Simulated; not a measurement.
`[CH3][Sb]([SiH3])[SH]` + `ClB[SeH]` → `[SiH3][Se]BCl` + `[CH3][SbH][SH]`  (cleavage of the Si–Sb bond)

Program: an electronic-structure code. Geometries: PBE0-D4/def2-TZVP. ΔE: electronic, gas phase. CCSD(T)/CBS is the MP2 limit (def2-TZVPP, def2-QZVPP) plus CCSD(T) − MP2 in def2-TZVPP, frozen cores. DFT in def2-TZVPP. B3LYP here is the variant with VWN-RPA as its local correlation; programs differ in this. Elements past krypton have def2 core potentials. For Sb, Se outer-core shells are correlated without core-valence functions, which leaves a few kJ/mol of doubt a bond. Scalar relativity is left out up to krypton. One conformer a species, not always the lowest.

```tsv
level	ΔE (kJ/mol)	difference from CCSD(T)/CBS
PBE-D4	-14.4	6.1
r2SCAN-D4	-20.9	-0.4
PBE0-D4	-17.9	2.6
B3LYP-D4	-18.9	1.6
ωB97X-V	-23.4	-2.9
ωB97M-V	-23.6	-3.1
B2PLYP	-23.5	-3.0
PBE	-17.0	3.5
r2SCAN	-21.6	-1.1
PBE0	-20.4	0.1
B3LYP	-23.0	-2.5
HF/def2-TZVPP	-34.0	-13.5
MP2/def2-TZVPP	-23.7	-3.2
SCS-MP2/def2-TZVPP	-25.9	-5.4
CCSD/def2-TZVPP	-24.4	-3.9
CCSD(T)/def2-TZVPP	-22.7	-2.2
HF/def2-QZVPP	-34.1	-13.6
MP2/def2-QZVPP	-22.5	-2.0
SCS-MP2/def2-QZVPP	-24.8	-4.3
HF/CBS(def2)	-34.1	-13.6
MP2/CBS(def2)	-21.5	-1.0
CCSD/CBS(def2)	-22.2	-1.7
CCSD(T)/CBS	-20.5	0
```

Largest T1 diagnostic among the species: 0.013.

From PBE to PBE0 (25 % exact exchange), in def2-TZVPP and without D4, ΔE moves by −3.4 kJ/mol. In def2-TZVPP, CCSD(T) changes the Hartree–Fock value by +11.3 kJ/mol (the triples alone add +1.7 kJ/mol) and MP2 changes it by +10.3 kJ/mol. The D4 term adds +4.1 kJ/mol with B3LYP and +2.5 kJ/mol with PBE0; it sums over pairs of atoms, weighted by their polarisabilities, and B3LYP, whose exchange is more repulsive, gets the larger term.

CCSD(T)/CBS has its own doubt, a few kJ/mol and more with outer-core shells, so smaller differences from it don't rank the levels.

Wall-clock times of runs on species here (5 to 11 atoms): PBE-D4/def2-TZVPP single point (4 runs), 2.3 to 3.1 s each on 2 to 4 threads; r2SCAN-D4/def2-TZVPP single point (4 runs), 4.2 to 7 s each on 2 to 4 threads; MP2/def2-QZVPP single point (4 runs), 16 to 23 s each on 2 to 4 threads; PBE0-D4/def2-TZVP vibrational analysis (2 runs), 90 s to 2.2 min each on 2 threads. They ran on Arm Neoverse V1 or Arm Neoverse V2 (where recorded). Some hosts were shared with other jobs. The program was a development build.
